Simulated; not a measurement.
The numbers below are computed, except where a source is named.
Q: No V, configuration [Rn] 5f12. Code: a radial shooting solver on a logarithmic mesh with Libxc functionals. Model: scalar-relativistic Kohn-Sham, r2SCAN, spin-unpolarised, spherical densities, finite nucleus; meta-GGA in the generalised Kohn-Sham scheme; Fermi nuclear charge, rms radius 5.9 fm (estimated from 0.836 A^(1/3) + 0.57 fm). Some entries of the table are withheld. Estimate them.

orbital  occ.  eigenvalue (eV)  <1/r> (bohr^-1)
1s          2        -150145.8            149.8
2s          2        -29333.90              (1)
2p          6        -23357.76            27.63
3s          2        -7694.055            12.90
3p          6              (2)              (3)
3d         10        -4875.864            9.830
4s          2        -2116.304            5.650
4p          6        -1586.494            4.822
4d         10        -1129.569            4.341
4f         14        -674.2391            3.995
5s          2        -528.5507            2.613
5p          6        -358.5499            2.213
5d         10        -199.8842            1.869
6s          2        -111.9310            1.129
6p          6         -70.4483           0.8861
5f         12         -54.1790            1.354

A: 
(1) 2s <1/r> (bohr^-1): 35.42
(2) 3p eigenvalue (eV): -6068.650
(3) 3p <1/r> (bohr^-1): 10.76

Cost: the calculation behind this took 0.18 s of wall time on one thread (processor not recorded).
